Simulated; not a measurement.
`C/C(F)=C/C(F)F` → `F[C]F` + `C=C(C)F` at 400 K and 1 bar (formal loss of a carbene).

Isolated molecules relaxed with PBE0-D4/def2-TZVP; ΔE leaves out vibrations. CCSD(T)/CBS is the MP2 limit (def2-TZVPP, def2-QZVPP) plus CCSD(T) − MP2 in def2-TZVPP, frozen cores. This one scheme is used for every species. Each species was taken in one conformer, which may not be the lowest.

```tsv
species	CCSD(T)/CBS energy (Eh)	H − E (kJ/mol)	S (J/(mol·K))
`C/C(F)=C/C(F)F`	-454.57160	260.6	393.2
`F[C]F`	-237.54028	33.0	252.5
`C=C(C)F`	-216.93493	212.5	307.0
```

H − E and S are ideal-gas, rigid-rotor, harmonic terms from PBE0-D4/def2-TZVP, for one conformer and one mirror image of each species. 1 Eh = 2625.50 kJ/mol, R = 8.31446 J/(mol·K).

Q: By hand: ΔE, ΔH, ΔS and ΔG.

A: ΔE = (-237.54028) + (-216.93493) − (-454.57160) = 0.09639 Eh = 253.1 kJ/mol. Δ(H − E) = 33.0 + 212.5 − 260.6 = -15.1, so ΔH = 238.0 kJ/mol. ΔS = 252.5 + 307.0 − 393.2 = 166.3 J/(mol·K). ΔG = 238.0 − 400 × (166.3)/1000 = 171.5 kJ/mol.

Q: By hand: the equilibrium constant, and the temperature at which ΔG would vanish if ΔH and ΔS stayed fixed.

A: log₁₀ K = −ΔG/(RT ln 10) = -22.4. ΔG = 0 at ΔH/ΔS = 1431 K.

The number of gas molecules changes by +1, which sets the sign of ΔS. A doubt of 5 kJ/mol in ΔE shifts log₁₀ K by 0.7 here. Other conformers and mirror images would add mixing entropy, several J/(mol·K) or more a flexible species. Modes under 60 cm⁻¹, often nearly free rotors, make the harmonic entropy too high. These are equilibria of isolated gas molecules and say nothing of rates. Largest T1 diagnostic: 0.017 (customary marks: 0.02 for closed shells, 0.045 for open ones).

Wall-clock times of runs on species here (3 to 12 atoms): PBE0-D4/def2-TZVPP single point (3 runs), 0.77 to 3.1 s each on 2 to 4 threads; CCSD(T)/def2-QZVPP single point, 17 s on one NVIDIA H100 GPU, with 2 threads; MP2/def2-QZVPP single point (2 runs), 9.5 to 37 s each on 4 threads; PBE0-D4/def2-TZVP vibrational analysis (3 runs), 4.8 s to 3.6 min each on 2 to 4 threads. They ran on various AMD EPYC and Arm Neoverse processors. The hosts and some GPUs were shared, and the program was a development build.
